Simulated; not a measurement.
Values are calculated unless marked as measured or tabulated.
The gadolinium ion Gd5+, configuration [Kr] 4d10 4f5 5s2 5p5 6s1 (not the ground configuration).

Level of theory: non-relativistic Kohn-Sham, PBE, spin-polarised, spherical densities, point nucleus; open shells are filled with parallel spins first (spin-orbit coupling, left out, can overturn this in heavy ions); relativity is left out, which matters for an element this heavy (a radial shooting solver on a logarithmic mesh with Libxc functionals).

Energy parts (hartree):
| part | energy |
|---|---|
| total | -10816.1793 |
| kinetic | 10813.1221 |
| electron-nucleus | -25496.6044 |
| Hartree | 4103.4915 |
| exchange-correlation | -236.1885 |

Orbitals (lengths in bohr, moments of r in powers of bohr):
[
 {"orbital": "1s up", "occ.": "1", "eigenvalue (hartree)": "-1732.991", "<r^4>": "1.423e-06"},
 {"orbital": "1s down", "occ.": "1", "eigenvalue (hartree)": "-1732.987", "<r^4>": "1.423e-06"},
 {"orbital": "2s up", "occ.": "1", "eigenvalue (hartree)": "-278.4677", "<r^4>": "0.0002405"},
 {"orbital": "2s down", "occ.": "1", "eigenvalue (hartree)": "-278.4625", "<r^4>": "0.0002404"},
 {"orbital": "2p up", "occ.": "3", "eigenvalue (hartree)": "-265.0632", "<r^4>": "0.0001533"},
 {"orbital": "2p down", "occ.": "3", "eigenvalue (hartree)": "-265.0582", "<r^4>": "0.0001533"},
 {"orbital": "3s up", "occ.": "1", "eigenvalue (hartree)": "-63.84164", "<r^4>": "0.008968"},
 {"orbital": "3s down", "occ.": "1", "eigenvalue (hartree)": "-63.73598", "<r^4>": "0.008934"},
 {"orbital": "3p up", "occ.": "3", "eigenvalue (hartree)": "-57.87631", "<r^4>": "0.008214"},
 {"orbital": "3p down", "occ.": "3", "eigenvalue (hartree)": "-57.77936", "<r^4>": "0.008179"},
 {"orbital": "3d up", "occ.": "5", "eigenvalue (hartree)": "-46.75631", "<r^4>": "0.005945"},
 {"orbital": "3d down", "occ.": "5", "eigenvalue (hartree)": "-46.68561", "<r^4>": "0.005909"},
 {"orbital": "4s up", "occ.": "1", "eigenvalue (hartree)": "-14.97194", "<r^4>": "0.2129"},
 {"orbital": "4s down", "occ.": "1", "eigenvalue (hartree)": "-14.77892", "<r^4>": "0.2134"},
 {"orbital": "4p up", "occ.": "3", "eigenvalue (hartree)": "-12.63043", "<r^4>": "0.2414"},
 {"orbital": "4p down", "occ.": "3", "eigenvalue (hartree)": "-12.43797", "<r^4>": "0.2423"},
 {"orbital": "4d up", "occ.": "5", "eigenvalue (hartree)": "-8.45145", "<r^4>": "0.3275"},
 {"orbital": "4d down", "occ.": "5", "eigenvalue (hartree)": "-8.25981", "<r^4>": "0.3303"},
 {"orbital": "4f up", "occ.": "5", "eigenvalue (hartree)": "-3.30250", "<r^4>": "0.8710"},
 {"orbital": "4f down", "occ.": "0", "eigenvalue (hartree)": "-3.11421", "<r^4>": "0.9341"},
 {"orbital": "5s up", "occ.": "1", "eigenvalue (hartree)": "-3.96888", "<r^4>": "5.247"},
 {"orbital": "5s down", "occ.": "1", "eigenvalue (hartree)": "-3.85179", "<r^4>": "5.437"},
 {"orbital": "5p up", "occ.": "3", "eigenvalue (hartree)": "-3.24608", "<r^4>": "7.335"},
 {"orbital": "5p down", "occ.": "2", "eigenvalue (hartree)": "-3.13999", "<r^4>": "7.638"},
 {"orbital": "6s up", "occ.": "1", "eigenvalue (hartree)": "-1.60466", "<r^4>": "87.97"},
 {"orbital": "6s down", "occ.": "0", "eigenvalue (hartree)": "-1.53441", "<r^4>": "88.07"}
]

The highest occupied level is 6s up at -43.665 eV. The configuration is held as typed, so some empty levels lie below it. Spin moment in Bohr magnetons: 7. The density falls to 0.001 e/bohr^3 at r = 3.79 bohr. Virial ratio -V/T = 2.00028.

Run time: the run behind this took 0.2 s of wall time on one thread (processor not recorded).
